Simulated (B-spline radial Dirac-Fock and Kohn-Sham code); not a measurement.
Ionisation of each subshell: Cf³⁺

System: Cf³⁺, [Rn] 5f8 7p1 (not the ground configuration); nuclear rms radius 5.8435 fm (A = 251).

Model: Dirac-Fock (average of configuration) total-energy differences with a finite nucleus, the Breit interaction including its frequency dependence, and self-energy and vacuum-polarisation corrections. Program: a radial B-spline solver. Correlation energy is missing from these numbers. Energies are counted from the vacuum level.

All terms are in eV, carry their sign (relaxation lowers the binding energy) and add up to the binding energy; ⟨r⟩ is the mean radius of the orbital in the initial state.

```
subshell  −ε (Koopmans)  relaxation    Gaunt  retardation      QED  binding energy  ⟨r⟩ (bohr)
      1s       136014.5     -111.17  -664.74        64.75  -321.64        134981.7       0.012
      2s        26265.9      -66.64   -83.71         6.68   -55.53         26066.7       0.051
   2p1/2        25361.6      -72.98  -140.29        12.61    -6.17         25154.8       0.041
   2p3/2        20090.5      -65.50   -85.66        21.17    -7.66         19952.8       0.052
      3s         6883.3      -38.30   -17.06         1.41   -13.02          6816.3       0.133
   3p1/2         6470.4      -40.08   -28.34         2.03    -1.85          6402.2       0.125
   3p3/2         5224.4      -35.95   -16.77         4.38    -2.11          5174.0       0.145
   3d3/2         4584.2      -39.94   -12.59         1.27     0.86          4533.8       0.125
   3d5/2         4342.9      -38.63    -8.88         1.38     0.27          4297.1       0.130
      4s         1894.5      -18.52    -4.06         0.34    -3.54          1868.7       0.289
   4p1/2         1703.3      -18.77    -6.85         0.46    -0.42          1677.7       0.286
   4p3/2         1364.2      -16.60    -3.63         1.08    -0.51          1344.6       0.323
   4d3/2         1062.4      -17.03    -2.16         0.18     0.26          1043.6       0.317
   4d5/2         1001.2      -16.41    -1.26         0.21     0.11           983.8       0.328
   4f5/2          603.2      -17.56    -0.02        -0.11     0.25           585.8       0.313
   4f7/2          586.7      -17.22     0.39        -0.10     0.19           569.9       0.318
      5s          478.5       -7.79    -0.93         0.07    -0.92           468.9       0.593
   5p1/2          398.4       -7.48    -1.54         0.09    -0.08           389.4       0.613
   5p3/2          312.7       -6.27    -0.72         0.24    -0.10           305.9       0.689
   5d3/2          192.4       -5.48    -0.27         0.01     0.08           186.7       0.758
   5d5/2          179.2       -5.14    -0.08         0.02     0.04           174.1       0.785
      5f          48.88       -3.02     0.16        -0.03     0.04           46.02       1.084
      6s          103.7       -1.66    -0.17         0.01    -0.20           101.6       1.292
   6p1/2          76.50       -1.47    -0.26         0.01    -0.01           74.77       1.405
   6p3/2          60.37       -1.03    -0.10         0.04    -0.01           59.27       1.618
      7p          21.53       -0.01    -0.02         0.00     0.00           21.50       3.875
```

For the deepest level, K (1s), the Breit terms make up -0.445 % of the binding energy, QED -0.238 % and orbital relaxation -0.082 %.

Values without a named source are computed, but for edge energies of neutral atoms, which are taken from tables.
